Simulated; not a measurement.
Reactions of CH4BrFSi (`C[SiH](F)Br`).

Program: an electronic-structure code. Geometries: PBE0-D4/def2-TZVP. ΔE: electronic, gas phase. CBS: MP2 limit from def2 TZ/QZ plus the TZ coupled-cluster correction, frozen cores. This one scheme is used for every species. Functionals use def2-TZVPP. Open shells (•) are unrestricted, without spin–orbit coupling. For Br outer-core shells are correlated without core-valence functions, which leaves a few kJ/mol of doubt a bond. Scalar relativity is left out up to krypton. Each species was taken in one conformer, which may not be the lowest.

```csv
reaction,MP2/CBS(def2) (kcal/mol),ωB97M-V (kcal/mol)
`C[SiH](F)Br` + `N[SiH3]` → `F[SiH](Br)N[SiH3]` + CH₄,-19.0,-18.1
`C[SiH](F)Br` + `O[SiH](O)S[SiH2]Cl` → `C[SiH](F)S[SiH](O)O` + `Cl[SiH2]Br`,-0.2,-0.6
`C[SiH](F)Br` + H₂ → `C[SiH2]Br` + H–F,30.3,30.3
`C[SiH](F)Br` + `BCCBO` → `BC[SiH](C)F` + `OBCBr`,19.1,18.3
`C[SiH](F)Br` + `N[SiH2]OP` → `N[SiH](F)Br` + `C[SiH2]OP`,1.0,0.8
`C[SiH](F)Br` + `N[SiH2]SS` → `N[SiH2][SiH](F)Br` + `CSS`,34.2,32.9
`C[SiH](F)Br` → `FC([SiH3])Br`,102.5,97.0
`C[SiH](F)Br` + `C[SiH2][AlH][F]` → `F[SiH](F)Br` + `[CH3][AlH][SiH2]C`,14.1,13.2
`C[SiH](F)Br` → `[CH3]`• + `F[SiH]Br`•,102.5,100.1
`C[SiH](F)Br` + HBr → `C[SiH](Br)Br` + H–F,7.8,11.5
```

(1) Give the CCSD(T)/CBS values in the same order. (Estimate.)

Largest T1 diagnostic: 0.012, for `C[SiH2][AlH][F]`.

## Answers

(1) The calculation gave: -18.6, -0.3, 29.2, 18.4, 0.9, 32.1, 98.5, 13.5, 99.5, 9.8 kcal/mol.

Wall times of runs on species here: PBE0-D4/def2-TZVP vibrational analysis (20 runs), 0.15 s to 4.1 min each. They ran on 2 to 4 threads of various AMD EPYC, Arm Neoverse and Intel Xeon processors (where recorded), plus one NVIDIA H100 GPU for one of the runs. Some shared hosts and GPUs; development build.
